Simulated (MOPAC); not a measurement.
Constitutional and geometric isomers with formula C2H2N2. Isolated molecules, 0 K electronic values unless said otherwise. Strings in code marks are SMILES.

Quantity: electronic energy of isomers of C2H2N2 relative to `C=NC#N`, in kcal/mol. Semi-empirical values (MOPAC) are differences of heats of formation.

Case: `N=C=C=N`. Geometry of `C(=N)=C=N` (neutral, multiplicity 1, Å):

```xyz
6

N     -1.8073    -0.3165    -0.1645
C     -0.6451    -0.0349     0.1629
C      0.6451     0.0347     0.0954
N      1.8073     0.3165     0.4226
H     -2.5067     0.0062     0.5108
H      2.5067    -0.0060    -0.2527
```

Task: What is the computed electronic energy of isomers of C2H2N2 relative to `C=NC#N` (PM3 // B3LYP-D3(BJ)/def2-TZVP (MOPAC))?

Result: 25.1 kcal/mol.
